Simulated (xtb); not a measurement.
xtb input (GFN2-xTB):

```bash
xtb mol.xyz --gfn 2 --sp --chrg 1 --uhf 0
```
mol.xyz:
```
20

C     -0.16093907    -1.76053309     0.00094018
C      0.87229669    -1.23444662    -1.01075713
C      1.79427147    -0.14070695    -0.45963437
C      1.17011190     1.23003685    -0.23529169
S     -0.24783306     1.16407865     0.93616009
C     -1.57138180     0.42297631    -0.10036899
C     -1.54669190    -1.10234386    -0.02074137
H      0.25848899    -1.69016908     1.01057032
H     -0.31595623    -2.82684348    -0.16350895
H      0.38272056    -0.89558983    -1.92892247
H      1.51438074    -2.06264078    -1.31008702
H      2.61356779     0.03449330    -1.16148368
H      2.25630429    -0.48625346     0.46802658
H      1.87357545     1.92001252     0.23145738
H      0.78474854     1.67161886    -1.15375222
H     -2.50369404     0.83825521     0.28102492
H     -1.40295477     0.80110927    -1.10708276
H     -2.10900180    -1.44925758    -0.89085776
H     -2.10523580    -1.42510557     0.85829862
H     -0.62761882     2.45521624     0.84287593
```

Output:

```
           -------------------------------------------------
          |                Calculation Setup                |
           -------------------------------------------------

           -------------------------------------------------
          |                 G F N 2 - x T B                 |
           -------------------------------------------------

        Reference                      10.1021/acs.jctc.8b01176
      * Hamiltonian:
        H0-scaling (s, p, d)           1.850000    2.230000    2.230000
        zeta-weighting                 0.500000
      * Dispersion:
        s8                             2.700000
        a1                             0.520000
        a2                             5.000000
        s9                             5.000000
      * Repulsion:
        kExp                           1.500000    1.000000
        rExp                           1.000000
      * Coulomb:
        alpha                          2.000000
        third order                    shell-resolved
        anisotropic                    true
        a3                             3.000000
        a5                             4.000000
        cn-shift                       1.200000
        cn-exp                         4.000000
        max-rad                        5.000000

          ...................................................
          :                      SETUP                      :
          :.................................................:
          :  # basis functions                  47          :
          :  # atomic orbitals                  46          :
          :  # shells                           28          :
          :  # electrons                        42          :
          :  max. iterations                   250          :
          :  Hamiltonian                  GFN2-xTB          :
          :  restarted?                      false          :
          :  GBSA solvation                  false          :
          :  PC potential                    false          :
          :  electronic temp.          300.0000000     K    :
          :  accuracy                    1.0000000          :
          :  -> integral cutoff          0.2500000E+02      :
          :  -> integral neglect         0.1000000E-07      :
          :  -> SCF convergence          0.1000000E-05 Eh   :
          :  -> wf. convergence          0.1000000E-03 e    :
          :  Broyden damping             0.4000000          :
          :  net charge                          1          :
          :  unpaired electrons                  0          :
          ...................................................

 iter      E             dE          RMSdq      gap      omega  full diag
   1    -22.5422785 -0.225423E+02  0.292E+00    6.24       0.0  T
   2    -22.5678231 -0.255446E-01  0.173E+00    5.35       1.0  T
   3    -22.5705290 -0.270586E-02  0.737E-01    4.65       1.0  T
   4    -22.5709348 -0.405780E-03  0.303E-01    4.51       1.0  T
   5    -22.5709904 -0.556361E-04  0.506E-02    4.56       1.0  T
   6    -22.5709933 -0.291506E-05  0.250E-02    4.56       1.0  T
   7    -22.5709939 -0.576459E-06  0.400E-03    4.57       5.6  T
   8    -22.5709939 -0.286449E-07  0.218E-03    4.57      10.2  T
   9    -22.5709939 -0.547933E-08  0.720E-04    4.57      31.0  T
  10    -22.5709939 -0.383878E-09  0.239E-04    4.57      93.5  T

   *** convergence criteria satisfied after 10 iterations ***

         #    Occupation            Energy/Eh            Energy/eV
      -------------------------------------------------------------
         1        2.0000           -0.9476675             -25.7873
       ...           ...                  ...                  ...
        15        2.0000           -0.6367356             -17.3265
        16        2.0000           -0.6234346             -16.9645
        17        2.0000           -0.6184286             -16.8283
        18        2.0000           -0.5997828             -16.3209
        19        2.0000           -0.5847062             -15.9107
        20        2.0000           -0.5781078             -15.7311
        21        2.0000           -0.5720364             -15.5659 (HOMO)
        22                         -0.4041338             -10.9970 (LUMO)
        23                         -0.4013872             -10.9223
        24                         -0.2841836              -7.7330
        25                         -0.2257051              -6.1417
        26                         -0.2210890              -6.0161
       ...                                ...                  ...
        46                          0.3271307               8.9017
      -------------------------------------------------------------
                  HL-Gap            0.1679026 Eh            4.5689 eV
             Fermi-level           -0.4880851 Eh          -13.2815 eV

 SCC (total)                   0 d,  0 h,  0 min,  0.010 sec
 SCC setup                      ...        0 min,  0.000 sec (  0.894%)
 Dispersion                     ...        0 min,  0.000 sec (  0.936%)
 classical contributions        ...        0 min,  0.000 sec (  0.305%)
 integral evaluation            ...        0 min,  0.002 sec ( 15.852%)
 iterations                     ...        0 min,  0.005 sec ( 44.977%)
 molecular gradient             ...        0 min,  0.004 sec ( 35.978%)
 printout                       ...        0 min,  0.000 sec (  0.868%)

         :::::::::::::::::::::::::::::::::::::::::::::::::::::
         ::                     SUMMARY                     ::
         :::::::::::::::::::::::::::::::::::::::::::::::::::::
         :: total energy             -22.283545448960 Eh    ::
         :: gradient norm              0.019417414390 Eh/a0 ::
         :: HOMO-LUMO gap              4.568863141366 eV    ::
         ::.................................................::
         :: SCC energy               -22.570920748855 Eh    ::
         :: -> isotropic ES            0.092072659936 Eh    ::
         :: -> anisotropic ES         -0.004576512587 Eh    ::
         :: -> anisotropic XC          0.013881068834 Eh    ::
         :: -> dispersion             -0.013907150825 Eh    ::
         :: repulsion energy           0.287375299895 Eh    ::
         :: add. restraining           0.000000000000 Eh    ::
         :: total charge               1.000000000000 e     ::
         :::::::::::::::::::::::::::::::::::::::::::::::::::::

           -------------------------------------------------
          |                Property Printout                |
           -------------------------------------------------

    * Orbital Energies and Occupations

         #    Occupation            Energy/Eh            Energy/eV
      -------------------------------------------------------------
         1        2.0000           -0.9476675             -25.7873
       ...           ...                  ...                  ...
         9        2.0000           -0.7015776             -19.0909
        10        2.0000           -0.6929998             -18.8575
        11        2.0000           -0.6739653             -18.3395
        12        2.0000           -0.6663594             -18.1326
        13        2.0000           -0.6586668             -17.9232
        14        2.0000           -0.6470695             -17.6077
        15        2.0000           -0.6367356             -17.3265
        16        2.0000           -0.6234346             -16.9645
        17        2.0000           -0.6184286             -16.8283
        18        2.0000           -0.5997828             -16.3209
        19        2.0000           -0.5847062             -15.9107
        20        2.0000           -0.5781078             -15.7311
        21        2.0000           -0.5720364             -15.5659 (HOMO)
        22                         -0.4041338             -10.9970 (LUMO)
        23                         -0.4013872             -10.9223
        24                         -0.2841836              -7.7330
        25                         -0.2257051              -6.1417
        26                         -0.2210890              -6.0161
        27                         -0.1613403              -4.3903
        28                         -0.0971855              -2.6446
        29                         -0.0839742              -2.2851
        30                         -0.0758975              -2.0653
        31                         -0.0576419              -1.5685
        32                         -0.0346722              -0.9435
       ...                                ...                  ...
        46                          0.3271307               8.9017
      -------------------------------------------------------------
                  HL-Gap            0.1679026 Eh            4.5689 eV
             Fermi-level           -0.4880851 Eh          -13.2815 eV

     #   Z          covCN         q      C6AA      α(0)
     1   6 C        3.799    -0.075    21.943     6.670
     2   6 C        3.798    -0.074    21.917     6.666
     3   6 C        3.823    -0.072    21.866     6.654
     4   6 C        3.792    -0.057    21.608     6.620
     5  16 S        2.910     0.273   130.409    19.220
     6   6 C        3.792    -0.056    21.594     6.618
     7   6 C        3.827    -0.073    21.873     6.655
     8   1 H        0.924     0.053     2.282     2.363
     9   1 H        0.925     0.075     2.035     2.231
    10   1 H        0.924     0.055     2.258     2.350
    11   1 H        0.925     0.073     2.057     2.243
    12   1 H        0.924     0.087     1.911     2.162
    13   1 H        0.924     0.072     2.067     2.248
    14   1 H        0.925     0.101     1.773     2.082
    15   1 H        0.925     0.093     1.854     2.130
    16   1 H        0.925     0.099     1.797     2.097
    17   1 H        0.925     0.094     1.839     2.120
    18   1 H        0.924     0.084     1.938     2.177
    19   1 H        0.924     0.073     2.053     2.241
    20   1 H        0.922     0.177     1.222     1.729

 Mol. C6AA /au·bohr⁶  :       3284.841946
 Mol. C8AA /au·bohr⁸  :      85527.703736
 Mol. α(0) /au        :         87.273363

Wiberg/Mayer (AO) data.
largest (>0.10) Wiberg bond orders for each atom

 ---------------------------------------------------------------------------
     #   Z sym  total        # sym  WBO       # sym  WBO       # sym  WBO
 ---------------------------------------------------------------------------
     1   6 C    3.990 --     2 C    1.005     7 C    1.005     9 H    0.970
                             8 H    0.968
     2   6 C    3.990 --     3 C    1.007     1 C    1.005    10 H    0.974
                            11 H    0.972
     3   6 C    3.979 --     4 C    1.011     2 C    1.007    13 H    0.970
                            12 H    0.953
     4   6 C    3.933 --     3 C    1.011    15 H    0.962    14 H    0.958
                             5 S    0.950
     5  16 S    2.986 --     4 C    0.950     6 C    0.950    20 H    0.942
     6   6 C    3.933 --     7 C    1.007    17 H    0.961    16 H    0.961
                             5 S    0.950
     7   6 C    3.980 --     6 C    1.007     1 C    1.005    19 H    0.974
                            18 H    0.957
     8   1 H    0.997 --     1 C    0.968
     9   1 H    0.994 --     1 C    0.970
    10   1 H    0.997 --     2 C    0.974
    11   1 H    0.995 --     2 C    0.972
    12   1 H    0.992 --     3 C    0.953
    13   1 H    0.995 --     3 C    0.970
    14   1 H    0.990 --     4 C    0.958
    15   1 H    0.991 --     4 C    0.962
    16   1 H    0.990 --     6 C    0.961
    17   1 H    0.991 --     6 C    0.961
    18   1 H    0.993 --     7 C    0.957
    19   1 H    0.995 --     7 C    0.974
    20   1 H    0.968 --     5 S    0.942
Note: The following floating-point exceptions are signalling: IEEE_UNDERFLOW_FLAG IEEE_DENORMAL
normal termination of xtb
 ---------------------------------------------------------------------------

Topologies differ in total number of bonds
Writing topology from bond orders to xtbtopo.mol

molecular dipole:
                 x           y           z       tot (Debye)
 q only:       -0.311       1.368       0.254
   full:       -0.393       1.652       0.096       4.323
molecular quadrupole (traceless):
                xx          xy          yy          xz          yz          zz
 q only:        1.159      -0.369       4.643      -1.710       3.352      -5.801
  q+dip:        0.563      -1.004       5.279      -1.230       2.353      -5.842
   full:        1.063      -0.825       5.522      -1.466       2.668      -6.585

           -------------------------------------------------
          | TOTAL ENERGY              -22.283545448960 Eh   |
          | GRADIENT NORM               0.019417414390 Eh/α |
          | HOMO-LUMO GAP               4.568863141366 eV   |
           -------------------------------------------------

------------------------------------------------------------------------
------------------------------------------------------------------------
 total:
 SCF:
```

It need not be the lowest isomer of its formula.
